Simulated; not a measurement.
Ac XV, configuration [Xe] 4f14 5d7 (the NIST ground configuration). Method: scalar-relativistic Kohn-Sham, PBE, spin-polarised, spherical densities, finite nucleus; open shells are filled with parallel spins first (spin-orbit coupling, left out, can overturn this in heavy ions); Fermi nuclear charge, rms radius 5.6697 fm; computed with a radial shooting solver on a logarithmic mesh with Libxc functionals.

X-ray form factor f0, the Fourier transform of the density (f0(0) = 75):

sin(theta)/lambda (1/angstrom)  f0 (electrons)
0.05                                    74.688
0.1                                     73.769
0.15                                    72.292
0.2                                     70.332
0.25                                    67.983
0.3                                     65.349
0.4                                     59.639
0.5                                     53.926
0.6                                     48.678
0.8                                     40.172
1                                       33.858
1.25                                    27.731
1.5                                     22.907
2                                       16.766

Run time: the run behind this took 0.28 s of wall time on one thread (processor not recorded).
